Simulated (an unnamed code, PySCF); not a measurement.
Gas-phase reaction (SMILES): C[O][Al]([Cl])[Cl] + O (H2O) → [OH][Al]([Cl])[Cl] + CO (CH4O) [methanol]; water cleaves one Al-O bond, a model of a ligand-exchange step.

Structures are relaxed separately at B3LYP-D3(BJ)/def2-TZVP in the unnamed code, one conformer each, not searched for the lowest. Valence correlation only, unless marked. Spin-orbit coupling is left out. Non-relativistic. CBS(X,Y): correlation extrapolated as X^-3; Hartree-Fock from the larger set. Thermal terms are rigid-rotor harmonic-oscillator values from B3LYP-D3(BJ) frequencies (unnamed code or PySCF) at 298.15 K and 1 atm. 1 Eh = 627.5095 kcal/mol.

```csv
species,"E, CCSD(T)/CBS(cc-pV(T+d)Z,cc-pV(Q+d)Z) (unnamed code) (Eh)","E, PBE0-D4/def2-TZVPD (unnamed code + dftd4) (Eh)",H - E (Eh)
C[O][Al]([Cl])[Cl],-1276.77950,-1277.69833,0.05367
O (H2O),-76.37426,-76.38102,0.02495
[OH][Al]([Cl])[Cl],-1237.54425,-1238.43879,0.02337
CO (CH4O),-115.60979,-115.64059,0.05533
```

Task: Work out ΔE and ΔH at 298.15 K at the first level, then ΔH at the second.

Result: 
1. ΔE = [(-1237.54425) + (-115.60979)] - [(-1276.77950) + (-76.37426)] = -0.00028 Eh = -0.2 kcal/mol at CCSD(T)/CBS(cc-pV(T+d)Z,cc-pV(Q+d)Z).
2. The terms H - E add up to 0.00008 Eh, so ΔH = (-0.00028 + (0.00008))×627.5095 = -0.1 kcal/mol.
3. At PBE0-D4/def2-TZVPD the same steps give ΔE = -0.0 and ΔH = 0.0 kcal/mol, a shift of +0.1 from the first level.
4. These values are not checked against measurement here, since the tables used lack a sound gas-phase enthalpy of formation for at least one species.
